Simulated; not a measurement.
Cm42+, configuration [Kr] 4d10 4f8. Calculated with a radial shooting solver on a logarithmic mesh with Libxc functionals: scalar-relativistic Kohn-Sham, LB94 model potential, spin-polarised, spherical densities, finite nucleus; open shells are filled with parallel spins first (spin-orbit coupling, left out, can overturn this in heavy ions); Fermi nuclear charge, rms radius 5.8153 fm.

Unscreened Slater integrals over Kohn-Sham orbitals (cm^-1). They are taken over the spin-up orbitals.

integral,value
"F0(4f,4f)",671490
"F2(4f,4f)",356700
"F4(4f,4f)",233010
"F6(4f,4f)",170560
"F0(4f,4d)",641100
"F2(4f,4d)",319430
"F4(4f,4d)",207340
"G1(4f,4d)",330990
"G3(4f,4d)",227140
"G5(4f,4d)",166500
"F0(4f,4p)",645490
"F2(4f,4p)",326210
"G2(4f,4p)",261960
"G4(4f,4p)",191280
"F0(4d,4d)",624850
"F2(4d,4d)",318660
"F4(4d,4d)",216410
"F0(4d,4p)",628130
"F2(4d,4p)",322200
"G1(4d,4p)",403270
"G3(4d,4p)",257170
"F0(4p,4p)",633040
"F2(4p,4p)",329870

Derived for the open shells (J is the average intra-shell exchange parameter used in DFT+U). 4f: F4/F2 = 0.653, F6/F2 = 0.478, J = (286 F2 + 195 F4 + 250 F6)/6435 = 29540 cm^-1.

The run behind this needed 0.2 s of wall time on one thread (processor not recorded).
